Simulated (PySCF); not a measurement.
## `[Si@H]1([SiH3])C[Si@@H](C)O[SiH2]1`, C2H12OSi4

Geometry (Å), atoms numbered from 1 in this order:
```xyz
19

C    -1.8131    1.7839   -0.1708
Si   -1.6701    0.0795    0.6414
C     0.0164   -0.1241    1.5137
Si    1.2175   -1.0390    0.3124
Si    2.6367    0.5327   -0.6374
Si   -0.4053   -2.0073   -1.0426
O    -1.6510   -1.0731   -0.5183
H    -1.9115    2.5625    0.5787
H    -2.6851    1.8346   -0.8150
H    -0.9405    2.0138   -0.7766
H    -2.8219   -0.2691    1.4736
H    -0.1190   -0.7216    2.4143
H     0.4143    0.8336    1.8460
H     1.9736   -2.0265    1.1223
H     3.4790    1.2479    0.3282
H     1.9149    1.5812   -1.3700
H     3.5630   -0.0690   -1.6016
H    -0.8719   -3.3782   -0.8216
H    -0.3358   -1.7526   -2.4843
```

Method: PySCF, GIAO PBE/pcSseg-1 magnetisability, rotational g tensor and spin-rotation constants, non-relativistic, gas phase. Geometry: GFN2-xTB.

(1) Give the nuclear spin-rotation constants along the inertial axes (H = +C I·J) beside the isotropic shieldings.

(2) How do the rotational constants and the g tensor change when H8, H9, H10, H11, H12, H13, H14, H15, H16, H17, H18, H19 are replaced by deuterium?

## Answers

(1) Rotational constants 1.5343, 0.9110, 0.7269 GHz. A star marks the isotopologue with that one atom substituted, in its own axes.
| atom | isotope | Caa (kHz) | Cbb (kHz) | Ccc (kHz) | mean (kHz) | σ (ppm) |
| --- | --- | --- | --- | --- | --- | --- |
| H8 | 1H | -0.192 | -0.004 | -0.071 | -0.089 | 31.8 |
| H9 | 1H | -0.079 | -0.103 | -0.037 | -0.073 | 31.2 |
| H10 | 1H | -0.038 | -0.103 | -0.061 | -0.067 | 31.5 |
| H11 | 1H | 0.039 | -0.080 | -0.035 | -0.025 | 26.0 |
| H12 | 1H | -0.167 | -0.099 | 0.001 | -0.088 | 30.9 |
| H13 | 1H | -0.149 | -0.007 | -0.087 | -0.081 | 31.5 |
| H14 | 1H | -0.100 | -0.064 | -0.007 | -0.057 | 27.4 |
| H15 | 1H | -0.090 | -0.030 | -0.044 | -0.055 | 27.9 |
| H16 | 1H | -0.110 | -0.055 | -0.018 | -0.061 | 28.1 |
| H17 | 1H | -0.043 | -0.047 | -0.055 | -0.048 | 28.1 |
| H18 | 1H | -0.107 | 0.018 | -0.045 | -0.045 | 25.8 |
| H19 | 1H | -0.133 | -0.075 | 0.042 | -0.056 | 25.9 |
| C1 | 13C* | 0.203 | 0.112 | 0.087 | 0.134 | 179.9 |
| Si2 | 29Si* | -1.088 | -0.579 | -0.484 | -0.717 | 318.4 |
| C3 | 13C* | 0.184 | 0.109 | 0.086 | 0.127 | 183.7 |
| Si4 | 29Si* | -0.813 | -0.497 | -0.410 | -0.573 | 421.9 |
| Si5 | 29Si* | -0.782 | -0.473 | -0.363 | -0.539 | 449.9 |
| Si6 | 29Si* | -0.873 | -0.580 | -0.502 | -0.652 | 349.0 |
| O7 | 17O* | -0.146 | -0.146 | -0.041 | -0.111 | 270.1 |

For the geometry as given, no vibrational averaging.

(2) Constants 1.2772, 0.7962, 0.6399 GHz; g -0.0187, -0.0125, -0.0105, against -0.0225, -0.0144, -0.0119 before.

Run time: the PySCF run behind this (19 atoms in its input) needed 57 s (wall time) on one thread of Arm Neoverse V1, with a peak memory of 0.81 GiB. The host was shared, so the time is rough.
